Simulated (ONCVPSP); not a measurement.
**Plane-wave convergence, ONCV potential for protactinium (Pa)**

* Element: protactinium
* Generator: ONCVPSP 4.0.1
* Type: optimised norm-conserving Vanderbilt (ONCV)
* Functional: PBE
* Relativity: scalar-relativistic
* Frozen core: [Xe] 4f14 5d10
* Valence charge: 13
* Reference configuration: 5f2 6s2 6p6 6d1 7s1.5 (charge +0.5)
* Partial waves: 6s+7s: rc 2.70 bohr, ncon 5, nbas 9, qcut 4.7 1/bohr, 2 projectors; 6p: rc 2.60 bohr, ncon 4, nbas 8, qcut 6.4 1/bohr, 3 projectors, debl 3.6 Ha; 6d: rc 4.00 bohr, ncon 3, nbas 7, qcut 3.2 1/bohr, 1 projector; 5f: rc 1.65 bohr, ncon 3, nbas 8, qcut 11.1 1/bohr, 2 projectors, debl 3.2 Ha
* Local potential: polynomial inside 1.65 bohr (lpopt 1, dvloc0 0 Ha)
* Core correction: Teter function, fcfact 3, rcfact 1.65

Task: For each optimised wave give the share of its norm inside rc, the residual kinetic energy above qcut (Ha) and the cutoffs (Ha) for errors of 10, 1, 0.1 and 0.01 mHa per electron.

Result:

```tsv
wave	norm inside rc	residual KE	10 mHa	1 mHa	0.1 mHa	0.01 mHa
6s	0.982	1.7e-05	6.0	8.2	9.7	14.3
7s	0.141	2.0e-05	4.8	7.9	9.8	13.4
6p	0.882	1.4e-08	7.1	10.8	13.5	15.5
p projector 2	0.160	3.1e-07	10.4	14.3	16.6	18.5
p projector 3	0.100	7.5e-05	13.5	16.9	20.3	35.6
6d	0.782	6.0e-06	2.7	3.6	4.4	5.5
5f	0.631	4.8e-08	34.2	41.8	47.7	52.7
f projector 2	0.114	3.6e-07	36.3	44.4	50.8	55.7
```

The occupied waves need 42 Ha and 48 Ha for 1 and 0.1 mHa. Note: no bound ghost flagged; GHOST(+) flagged for s at 54.8 eV, p at 269.8 eV.

Time and hardware: the ONCVPSP run behind this took 7.3 s (wall time) on one thread (processor not recorded).
